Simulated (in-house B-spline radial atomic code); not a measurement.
Ionising Db¹³⁺ with different functionals

Computed with a radial B-spline atomic code at the basis-set limit: scalar-relativistic (spin-free X2C) Hamiltonian, Fermi nucleus of rms radius 5.95995 fm, spin-polarised at highest spin, spherical fractional occupations for the functionals, the average over the highest-spin determinants for Hartree-Fock. The ionisation energy is the difference of two self-consistent energies, [Rn] 5f6 → [Rn] 5f5, without Breit or QED terms; ε is the level of the shell that loses the electron (its least bound occupied spin orbital). There is no spin-orbit coupling in this Hamiltonian.

Hybrids are left out here: with spherical fractional occupations of an open shell their exact exchange keeps a self-interaction that integer-occupation calculations don't have.

```
      method          rung  ΔSCF (eV)  -ε(5f) (eV)
Hartree-Fock  Hartree-Fock     280.79       282.99
    LDA VWN5           LDA          ?            ?
        BP86           GGA     281.59       268.23
     revTPSS      meta-GGA     281.61       268.26
      r2SCAN      meta-GGA     282.62       269.37
        TPSS      meta-GGA          ?            ?
```

Question: What does TPSS give?

Answer: ΔSCF 281.62 eV, and -ε(5f) = 268.27 eV.

Question: What does LDA VWN5 give?

Answer: ΔSCF 281.66 eV, and -ε(5f) = 268.29 eV.

Question: How do they compare with the NIST value?

Answer: NIST lists 274 eV ± 3 (tabulated theory, ground level to ground level). Errors run from +6.79 to +8.62 eV. The correlated functionals all miss on the same side by more than they spread, so the cause is common to them (spin-orbit coupling, Breit-QED terms, multiplet and fine-structure energies, or a listed next ion that isn't the cheapest removal here) and closeness doesn't rank the functionals. Hartree-Fock also lacks correlation.

Cost: 6 timed runs behind this took 0.26 to 0.49 s of wall time each (median 0.44 s), on one thread (processor not recorded).
